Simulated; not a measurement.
Species: Bk III. Configuration: [Rn] 5f9. Calculated with a radial shooting solver on a logarithmic mesh with Libxc functionals: scalar-relativistic Kohn-Sham, PBE, spin-polarised, spherical densities, finite nucleus; open shells are filled with parallel spins first (spin-orbit coupling, left out, can overturn this in heavy ions); Fermi nuclear charge, rms radius 5.82 fm (estimated from 0.836 A^(1/3) + 0.57 fm).

Unscreened Slater integrals over Kohn-Sham orbitals (cm^-1). They are taken over the spin-up orbitals.

\begin{tabular}{lr}
integral & value \\ \hline
F0(5f,5f) & 166340 \\
F2(5f,5f) & 81459 \\
F4(5f,5f) & 52800 \\
F6(5f,5f) & 38629 \\
F0(5f,6p) & 133550 \\
F2(5f,6p) & 59109 \\
G2(5f,6p) & 39848 \\
G4(5f,6p) & 29130 \\
F0(5f,6s) & 154970 \\
G3(5f,6s) & 49032 \\
F0(6p,6p) & 118930 \\
F2(6p,6p) & 64931 \\
F0(6p,6s) & 130750 \\
G1(6p,6s) & 80125 \\
F0(6s,6s) & 148830 \\
\end{tabular}

Derived for the open shells (J is the average intra-shell exchange parameter used in DFT+U). 5f: F4/F2 = 0.648, F6/F2 = 0.474, J = (286 F2 + 195 F4 + 250 F6)/6435 = 6721 cm^-1.

Timing: the calculation behind this took 0.34 s of wall time on one thread (processor not recorded).
